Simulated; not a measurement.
The numbers below are computed, except where a source is named.
Lr+, configuration [Xe] 4f14 5d10 5f14 6p6 7s2 6f2 (not the ground configuration).

Code: a radial shooting solver on a logarithmic mesh with Libxc functionals. Model: scalar-relativistic Kohn-Sham, PW91, spin-polarised, spherical densities, point nucleus; open shells are filled with parallel spins first (spin-orbit coupling, left out, can overturn this in heavy ions).

Energy parts (hartree):
total: -37545.3764
kinetic: 47044.4171
electron-nucleus: -97621.3474
Hartree: 13615.6939
exchange-correlation: -584.1400

Orbitals (lengths in bohr, moments of r in powers of bohr; r(max) is where P^2 peaks):
orbital,occ.,eigenvalue (hartree),<r^2>,<1/r>,r(max)
1s up,1,-5673.790,0.0001855,154.8,0.006451
1s down,1,-5673.790,0.0001855,154.8,0.006451
2s up,1,-1111.003,0.002731,36.47,0.04001
2s down,1,-1111.003,0.002731,36.47,0.04001
2p up,3,-876.7997,0.002640,27.99,0.03566
2p down,3,-876.7997,0.002640,27.99,0.03566
3s up,1,-290.9409,0.01760,13.22,0.1145
3s down,1,-290.9408,0.01760,13.22,0.1145
3p up,3,-227.6454,0.02000,10.90,0.1206
3p down,3,-227.6453,0.02000,10.90,0.1206
3d up,5,-182.8755,0.01685,9.952,0.09921
3d down,5,-182.8754,0.01685,9.952,0.09921
4s up,1,-79.56939,0.07943,5.788,0.2538
4s down,1,-79.56934,0.07943,5.788,0.2538
4p up,3,-59.04255,0.09658,4.888,0.2777
4p down,3,-59.04251,0.09658,4.888,0.2777
4d up,5,-41.97848,0.1042,4.401,0.2801
4d down,5,-41.97843,0.1042,4.401,0.2801
4f up,7,-25.05653,0.09723,4.059,0.2385
4f down,7,-25.05645,0.09723,4.059,0.2385
5s up,1,-19.43898,0.3191,2.695,0.5133
5s down,1,-19.43871,0.3191,2.695,0.5133
5p up,3,-12.80882,0.4181,2.259,0.5789
5p down,3,-12.80851,0.4181,2.259,0.5789
5d up,5,-6.87907,0.5576,1.905,0.6430
5d down,5,-6.87878,0.5576,1.905,0.6430
5f up,7,-1.46427,1.069,1.386,0.7591
5f down,7,-1.46393,1.068,1.386,0.7591
6s up,0,-3.61835,1.474,1.163,1.062
6s down,0,-3.61820,1.473,1.163,1.062
6p up,3,-2.01359,2.299,0.9040,1.287
6p down,3,-2.01260,2.294,0.9047,1.287
6d up,0,-0.72250,4.939,0.6091,1.744
6d down,0,-0.71568,4.843,0.6141,1.738
6f up,2,-0.12465,38.41,0.2088,5.014
7s up,1,-0.73203,8.262,0.4660,2.465
7s down,1,-0.71674,8.120,0.4710,2.448

The highest occupied level is 6f up at -3.392 eV. The configuration is held as typed, so some empty levels lie below it. Spin moment in Bohr magnetons: 2. The density falls to 0.001 e/bohr^3 at r = 5.58 bohr.

Cost: the run behind this needed 0.4 s of wall time on one thread (processor not recorded).
